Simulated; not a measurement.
At+, configuration [Hg] 6p4.

All-electron calculation, Dirac Kohn-Sham, PBEsol, spin-unpolarised, spherical densities, finite nucleus; open shells fill j = l - 1/2 first; Fermi nuclear charge, rms radius 5.5391 fm. Program: a radial shooting solver on a logarithmic mesh with Libxc functionals.

Energy parts (hartree):
total: -22913.2539
kinetic: 27010.6420
electron-nucleus: -58246.5808
Hartree: 8731.9929
exchange-correlation: -409.3081

Orbitals (lengths in bohr, moments of r in powers of bohr):
| orbital | occ. | eigenvalue (hartree) | <1/r> |
|---|---|---|---|
| 1s1/2 | 2 | -3514.987 | 107.1 |
| 2s1/2 | 2 | -636.9493 | 26.66 |
| 2p1/2 | 2 | -612.9346 | 26.63 |
| 2p3/2 | 4 | -517.4483 | 20.80 |
| 3s1/2 | 2 | -155.6107 | 9.763 |
| 3p1/2 | 2 | -144.6475 | 9.678 |
| 3p3/2 | 4 | -123.1248 | 8.147 |
| 3d3/2 | 4 | -105.1322 | 8.050 |
| 3d5/2 | 6 | -100.6041 | 7.718 |
| 4s1/2 | 2 | -36.86289 | 4.162 |
| 4p1/2 | 2 | -32.03892 | 4.054 |
| 4p3/2 | 4 | -26.66047 | 3.525 |
| 4d3/2 | 4 | -18.80542 | 3.334 |
| 4d5/2 | 6 | -17.80220 | 3.218 |
| 4f5/2 | 6 | -7.56249 | 2.906 |
| 4f7/2 | 8 | -7.32379 | 2.861 |
| 5s1/2 | 2 | -7.12999 | 1.771 |
| 5p1/2 | 2 | -5.40245 | 1.653 |
| 5p3/2 | 4 | -4.30368 | 1.459 |
| 5d3/2 | 4 | -1.84321 | 1.197 |
| 5d5/2 | 6 | -1.69895 | 1.153 |
| 6s1/2 | 2 | -1.00740 | 0.6737 |
| 6p1/2 | 2 | -0.61296 | 0.5645 |
| 6p3/2 | 2 | -0.49015 | 0.4925 |

The highest occupied level is 6p3/2 at -13.338 eV. The electron density at the nucleus is 3.499e+06 e/bohr^3. Summed over all electrons, <r^2> = 63.10 bohr^2, which gives a Langevin (diamagnetic) susceptibility term of -50 x 10^-6 cm^3/mol. The density falls to 0.001 e/bohr^3 at r = 4.28 bohr. For comparison, the ionisation energy in NIST's Atomic Spectra Database is 17.88 eV (semi-empirical). In exact Kohn-Sham theory the highest level is minus the ionisation energy, but local and semilocal functionals leave it too shallow, through self-interaction and a potential that decays too fast; potentials with the right tail come closer.

Beside tabulated values, note that spin-unpolarised runs miss the spin-polarisation part of the exchange energy of open shells.

The run behind this took 0.16 s of wall time on one thread (processor not recorded).
